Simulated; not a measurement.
Reactions of `NCC=CF`.

Isolated molecules relaxed with PBE0-D4/def2-TZVP; ΔE leaves out vibrations. CCSD(T)/CBS adds triple-zeta CCSD(T) − MP2 to the extrapolated MP2 energy (def2 sets, frozen cores). This one scheme is used for every species. Double bonds are as drawn, so ΔE can hold a change between cis and trans. Functionals use def2-TZVPP. Elements past krypton have def2 core potentials. For Sb outer-core shells are correlated without core-valence functions, which leaves a few kJ/mol of doubt a bond. Each species was taken in one conformer, which may not be the lowest.

| reaction | PBE-D4 (kJ/mol) | MP2/CBS(def2) (kJ/mol) | PBE0-D4 (kJ/mol) | CCSD(T)/CBS(def2) (kJ/mol) |
| --- | --- | --- | --- | --- |
| `NC/C=C\F` + `[OH][SbH2]` → `NC[O][SbH2]` + `C=CF` | 15 | 23 | 18 | 21 |
| `NC/C=C\F` + H₂ → `C=CCN` + H–F | -72 | -97 | -81 | -93 |
| `NC/C=C\F` + H₂ → `C/C=C\F` + NH₃ | -95 | -98 | -98 | -99 |
| `NC/C=C\F` → `NC1(F)CC1` | -16 | -17 | -23 | -7 |
| `NC/C=C\F` + H–F → `F/C=C\CF` + NH₃ | 6 | 21 | 10 | 14 |

Largest T1 diagnostic: 0.014, for `[OH][SbH2]`.

Wall times of runs on species here (2 to 11 atoms): PBE0-D4/def2-TZVPP single point (11 runs), 0.05 to 3.8 s each; CCSD(T)/def2-TZVPP single point (11 runs), 0.1 s to 3 min each. They ran on 2 to 4 threads of various AMD EPYC and Arm Neoverse processors (where recorded). Some hosts were shared, so the times are rough. The program was a development build.
